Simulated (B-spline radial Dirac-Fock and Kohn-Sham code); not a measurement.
# Binding energies of Fr⁵⁴⁺ at several levels of theory

System: francium as Fr⁵⁴⁺ in the configuration [Ar] 3d10 4s2 4p3.

The density-functional columns are spherical, spin-unpolarised Dirac-Kohn-Sham results without Breit or QED terms: −ε is minus the orbital energy of the initial state and ΔSCF the difference of two total energies. The reference in the last column comes from Dirac-Fock ΔSCF + Breit + QED. All numbers are from an atomic code on a B-spline grid, in eV; a selection of levels is shown. For the 1s level of heavy atoms much of the gap between ΔSCF and the reference is the Breit and QED part, -606.8 eV here; for other levels the error of the functional can be larger.

```csv
level,LDA −ε,LDA ΔSCF,Dirac-Fock
K (1s),104067.9,104811.6,104212.6
L1 (2s),21473.6,21645.0,21686.0
L3 (2p3/2),17894.6,18072.3,18070.9
M1 (3s),7419.0,7490.4,7547.2
M3 (3p3/2),6436.0,6504.7,6537.3
M4 (3d3/2),5967.7,6046.9,6041.8
M5 (3d5/2),5822.0,5898.9,5898.8
N1 (4s),3594.3,3631.1,3625.3
"N2,3 (4p)",3308.0,3343.6,3335.2
```

Values without a named source are computed, but for edge energies of neutral atoms, which are taken from tables.
